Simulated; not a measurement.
**Worked example: the barrier**

An elementary step of CH7ClOSi, singlet (CH₆OSi ([CH3][O][SiH3]) + HCl → SiH₃Cl ([SiH3][Cl]) + CH₄O ([CH3][OH]); bonds formed: Si1–Cl8, O2–H7; bonds broken: Si1–O2, H7–Cl8). “Start” is the structure reached by relaxing down from the saddle towards the reactants; PBE0-D4/def2-TZVP structures. The saddle:

```
11
angstrom
Si -0.9610 0.2705 0.9340
O 0.6351 0.1156 0.0280
C 0.8923 -0.8207 -1.0274
H -0.9120 0.5377 2.3841
H -2.1500 0.6617 0.1484
H -1.0429 -1.2365 0.8896
H 0.8365 1.0868 -0.1442
Cl -0.1588 2.5482 0.6051
H 1.9704 -0.9227 -1.1367
H 0.4517 -1.7677 -0.7247
H 0.4388 -0.4730 -1.9560
```

Program: an electronic-structure code. Basis: def2-TZVPP and def2-QZVPP. Cores are frozen in the correlated methods.

Energies in eV:

| quantity | saddle | start |
| --- | --- | --- |
| Hartree–Fock, triple zeta (X = 3) | -23546.07458 | -23547.23762 |
| Hartree–Fock, quadruple zeta (X = 4) | -23546.83863 | -23548.00496 |
| MP2 correlation, X = 3 | -20.84441 | -20.53788 |
| MP2 correlation, X = 4 | -22.53598 | -22.18237 |
| CCSD(T) correlation, X = 3 | -23.08234 | -22.81447 |

(1) Work out the barrier at the basis limit: extrapolate Hartree–Fock as E(X) = E∞ + A exp(−7.88 √X) and the MP2 correlation as E(X) = E∞ + B X^−2.97 (the exponents that Neese and Valeev fitted for def2-TZVPP and QZVPP), then add CCSD(T) − MP2 in triple zeta.

No T1 diagnostic of these runs exceeds 0.011.

## Answers

(1) Each step is linear, so take the differences first (saddle − start): Hartree–Fock 1.16304 (X = 3) and 1.16633 (X = 4); MP2 correlation -0.30653 and -0.35361; CCSD(T) correlation -0.26787.
Two points give E∞ = E(4) + w [E(4) − E(3)], with w = 1/(exp(7.88 (2 − √3)) − 1) = 0.1377 for Hartree–Fock and w = 1/((4/3)^2.97 − 1) = 0.7407 for the correlation.
Hartree–Fock: 1.16633 + 0.1377 × 0.00329 = 1.1668 eV.
MP2 correlation: -0.35361 + 0.7407 × (-0.04708) = -0.3885 eV.
CCSD(T) − MP2: -0.26787 − (-0.30653) = 0.0387 eV.
Sum: 1.1668 + (-0.3885) + 0.0387 = 0.8170 eV, or 18.84 kcal/mol. Plain CCSD(T) in triple zeta gives 0.8952 eV, so the larger basis shifts the result by -0.0782 eV.

Hydrogen chloride, the by-product of chloride precursors, can attack films and sites by steps of this kind.

Labels in which every atom is bracketed show which atoms are joined, not bond orders.

For scale, one of the runs: CCSD(T)/def2-TZVPP, 244 basis functions (an equivalent command: `dft run in.yaml --threads 4`). Time: 27 s of wall clock on 4 CPU threads; the host was shared. Peak host memory: 4.7 GiB.
